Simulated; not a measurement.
Reactions of FH₄NO₂Si (`N[Si](O)(O)F`).

Calculated with an electronic-structure code (gas phase, PBE0-D4/def2-TZVP geometries, no zero-point term in ΔE). CCSD(T)/CBS is the MP2 limit (def2-TZVPP, def2-QZVPP) plus CCSD(T) − MP2 in def2-TZVPP, frozen cores. This one scheme is used for every species. DFT in def2-TZVPP. B3LYP here is the variant with VWN-RPA as its local correlation; programs differ in this. One conformer a species, not always the lowest.

```csv
reaction,ωB97M-V (eV),PBE0-D4 (eV),HF/CBS(def2) (eV),B3LYP-D4 (eV),CCSD(T)/CBS(def2) (eV)
`N[Si](O)(O)F` + `O[SiH3]` → `O[Si](O)(F)O[SiH3]` + NH₃,-0.63,-0.61,-0.78,-0.68,-0.67
`N[Si](O)(O)F` + `C[B-]1(F)OC(C(F)(F)F)=CC(C(F)(F)F)=[O+]1` → `N[Si](O)(F)F` + `C[B-]1(O)OC(C(F)(F)F)=CC(C(F)(F)F)=[O+]1`,0.08,0.08,0.12,0.08,0.05
`N[Si](O)(O)F` + `BB` → `B[Si](O)(O)F` + `BN`,-0.47,-0.51,-0.37,-0.51,-0.49
`N[Si](O)(O)F` + `C=C` → `C=C[Si](N)(O)O` + H–F,1.65,1.56,1.97,1.65,1.62
```

Largest T1 diagnostic: 0.015, for `C[B-]1(F)OC(C(F)(F)F)=CC(C(F)(F)F)=[O+]1`.

Wall-clock times of runs on species here: CCSD(T)/def2-TZVPP single point (13 runs), 0.25 s to 6.6 min each. They ran on 2 to 11 threads of various AMD EPYC, Arm Neoverse and Intel Xeon processors (where recorded), plus one NVIDIA H100 GPU for 3 of the runs. Some shared hosts and GPUs; development build.
